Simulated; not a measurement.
The flerovium ion Fl14+ is in [Rn] 5f14. All-electron calculation, Dirac Kohn-Sham, relativistic LDA (MacDonald-Vosko exchange, VWN5 correlation), spin-unpolarised, spherical densities, finite nucleus; Fermi nuclear charge, rms radius of each element as measured or else 0.836 A^(1/3) + 0.57 fm. Program: a radial shooting solver on a logarithmic mesh with Libxc functionals. Sub-shells are occupied by j as written (lower j first in brackets). One electron is removed from 6p1/2, 5f5/2, 6p3/2, 5f7/2 in turn, with full relaxation. Which removal costs least, and what does each cost?

Answer. 6p3/2 292.53 eV; 5f7/2 338.66 eV; 5f5/2 346.55 eV; 6p1/2 354.19 eV. The 6p3/2 electron leaves first.

Run times: 5 timed runs behind this needed 0.17 to 0.18 s of wall time each (median 0.18 s), on one thread (processor not recorded).
